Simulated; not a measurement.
Species: Ra XXII. Configuration: [Kr] 4d10 4f14 5s2 5p5.

Calculated with a radial shooting solver on a logarithmic mesh with Libxc functionals: scalar-relativistic Kohn-Sham, PBE, spin-unpolarised, spherical densities, point nucleus.

Energy parts (eV):
| part | energy |
|---|---|
| total | -675187.53 |
| kinetic | 781917.92 |
| electron-nucleus | -1666787.12 |
| Hartree | 221055.46 |
| exchange-correlation | -11373.79 |

Orbitals (lengths in bohr, moments of r in powers of bohr; r(max) is where P^2 peaks):
| orbital | occ. | eigenvalue (eV) | r(max) | <r> |
|---|---|---|---|---|
| 1s | 2 | -104734.2 | 0.008771 | 0.01455 |
| 2s | 2 | -19644.76 | 0.05161 | 0.06115 |
| 2p | 6 | -16621.03 | 0.04363 | 0.05639 |
| 3s | 2 | -5228.820 | 0.1457 | 0.1577 |
| 3p | 6 | -4379.455 | 0.1475 | 0.1610 |
| 3d | 10 | -3595.645 | 0.1203 | 0.1461 |
| 4s | 2 | -1631.452 | 0.3251 | 0.3425 |
| 4p | 6 | -1352.311 | 0.3453 | 0.3666 |
| 4d | 10 | -1055.416 | 0.3486 | 0.3804 |
| 4f | 14 | -734.7427 | 0.3050 | 0.3784 |
| 5s | 2 | -674.0491 | 0.6689 | 0.6905 |
| 5p | 5 | -580.4325 | 0.7300 | 0.7538 |

The highest occupied level is 5p at -580.43 eV. Summed over all electrons, <r^2> = 9.935 bohr^2, which gives a Langevin (diamagnetic) susceptibility term of -7.87 x 10^-6 cm^3/mol. For comparison, the ionisation energy in NIST's Atomic Spectra Database is 600 eV (theoretical). In exact Kohn-Sham theory the highest level is minus the ionisation energy, but local and semilocal functionals leave it too shallow, through self-interaction and a potential that decays too fast; potentials with the right tail come closer. The density falls to 0.001 e/bohr^3 at r = 1.68 bohr.

Beside tabulated values, note that spin-unpolarised runs miss the spin-polarisation part of the exchange energy of open shells, and scalar-relativistic runs lack spin-orbit coupling.

Timing: the run behind this needed 0.28 s on one thread (processor not recorded).
